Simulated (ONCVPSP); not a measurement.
Cutoff test, nitrogen (N), ONCV

```
Element                 : N
Generator               : ONCVPSP 4.0.1
Type                    : optimised norm-conserving Vanderbilt (ONCV)
Functional              : LDA (Perdew-Wang 92)
Relativity              : scalar-relativistic
Frozen core             : [He]
Valence charge          : 5
Reference configuration : 2s2 2p2.75 (charge +0.25)
Partial waves           : 2s: rc 0.90 bohr, ncon 3, nbas 6, qcut 6 1/bohr, 3 projectors, debl 1.1 Ha; 2p: rc 1.70 bohr, ncon 4, nbas 7, qcut 9.9 1/bohr, 1 projector; d scattering state at 0.02 Ha: rc 1.85 bohr, ncon 4, nbas 7, qcut 5.6 1/bohr, 2 projectors, debl 0.9 Ha
Local potential         : polynomial inside 0.80 bohr (lpopt 4, dvloc0 6 Ha)
Core correction         : none
```

Q: For each optimised wave give the share of its norm inside rc, the residual kinetic energy above qcut (Ha) and the cutoffs (Ha) for errors of 10, 1, 0.1 and 0.01 mHa per electron.

A:

| wave | norm inside rc | residual KE | 10 mHa | 1 mHa | 0.1 mHa | 0.01 mHa |
| --- | --- | --- | --- | --- | --- | --- |
| 2s | 0.254 | 7.2e-03 | 16.4 | 79.6 | 118.5 | not reached |
| s projector 2 | 0.061 | 2.5e-03 | 11.1 | 22.5 | 135.9 | 232.3 |
| s projector 3 | 0.052 | 3.2e-03 | 12.8 | 23.3 | 142.7 | 275.4 |
| 2p | 0.713 | 3.0e-09 | 19.3 | 26.3 | 32.2 | 36.8 |
| d projector 1 | 0.000 | 1.4e-08 | 0.0 | 0.3 | 1.0 | 3.5 |
| d projector 2 | 0.142 | 4.8e-05 | 5.3 | 10.2 | 14.4 | 19.7 |

The occupied waves need 80 Ha and 118 Ha for 1 and 0.1 mHa. Rows with under 1 % of the norm inside rc give no meaningful cutoff. Note: ghosts flagged at negative energy: s at -417.3 eV; no localised positive-energy state flagged. A true bound ghost makes a file unfit for plane-wave use. Its largest configuration-test error is +707 meV.

The ONCVPSP run behind this needed 1.8 s of wall time on one thread (processor not recorded).
